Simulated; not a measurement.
Reactions of CH₇FOSi₂ (`C[Si](O)(F)[SiH3]`).

Gas-phase electronic energies from the program, PBE0-D4/def2-TZVP geometries. CCSD(T)/CBS is the MP2 limit (def2-TZVPP, def2-QZVPP) plus CCSD(T) − MP2 in def2-TZVPP, frozen cores. This one scheme is used for every species. DFT in def2-TZVPP. B3LYP here is the variant with VWN-RPA as its local correlation; programs differ in this. For Ge outer-core shells are correlated without core-valence functions, which leaves a few kJ/mol of doubt a bond. Scalar relativity is left out up to krypton. Each species was taken in one conformer, which may not be the lowest.

```tsv
reaction	CCSD(T)/CBS(def2) (kcal/mol)
`C[Si](O)(F)[SiH3]` + `B[CH]([GeH3])C=N` → `N=C[Si](O)(F)[SiH3]` + `B[CH](C)[GeH3]`	10.7
`C[Si](O)(F)[SiH3]` → `O[SiH2][SiH2]CF`	68.2
`C[Si](O)(F)[SiH3]` + `S[SiH2]C1BC1` → `C[SiH](O)[SiH3]` + `FC1([SiH2]S)BC1`	?
`C[Si](O)(F)[SiH3]` + H₂ → `C[SiH](F)[SiH3]` + H₂O	21.7
```

(1) Fill in the missing values. (An estimate is asked.)

Largest T1 diagnostic: 0.013, for `N=C[Si](O)(F)[SiH3]`.

Results:

(1) Computed: `C[Si](O)(F)[SiH3]` + `S[SiH2]C1BC1` → `C[SiH](O)[SiH3]` + `FC1([SiH2]S)BC1`: +68.3 kcal/mol.

Wall times of runs on species here: CCSD(T)/def2-TZVPP single point (11 runs), 0.1 s to 6.3 min each. They ran on 2 to 4 threads of various AMD EPYC, Arm Neoverse and Intel Xeon processors (where recorded), plus one NVIDIA H100 GPU for 2 of the runs. Some shared hosts and GPUs; development build.
